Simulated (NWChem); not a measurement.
Molecule: C$_{4}$H$_{12}$Al$_{2}$Cl$_{2}$; SMILES of its parts [CH3][Al]([CH3])[Cl].[CH3][Al]([CH3])[Cl]

```xyz
20

Al     0.0000     1.6552     0.0000
Al     0.0000    -1.6552     0.0000
Cl     0.0000     0.0000     1.6639
C      1.7619     2.5035     0.0000
H      1.8956     3.1494    -0.8937
H      2.5818     1.7565     0.0000
H      1.8956     3.1494     0.8937
C     -1.7619     2.5035     0.0000
H     -1.8956     3.1494    -0.8937
H     -1.8956     3.1494     0.8937
H     -2.5818     1.7565     0.0000
Cl     0.0000     0.0000    -1.6639
C      1.7619    -2.5035     0.0000
H      1.8956    -3.1494    -0.8937
H      1.8956    -3.1494     0.8937
H      2.5818    -1.7565     0.0000
C     -1.7619    -2.5035     0.0000
H     -1.8956    -3.1494    -0.8937
H     -2.5818    -1.7565     0.0000
H     -1.8956    -3.1494     0.8937
```
Atoms are numbered in this order, from 1.

Results from NWChem. Pople sets run with spherical d functions. The geometry was optimised at PBE-D3(BJ)/def2-SVP. No frequency run checked for a minimum. Ions are spin-unrestricted doublets at the neutral geometry; other ion states weren't tried.

Problem. Among these, which level gives the lowest value of “vertical ionisation energy, ΔSCF (eV)”?
A) PBE/6-31+G*
B) B3LYP/6-31+G*
C) BHandHLYP/6-31+G*

Solution. A, PBE/6-31+G*. Values: PBE/6-31+G* 8.63; B3LYP/6-31+G* 9.14; BHandHLYP/6-31+G* 9.71
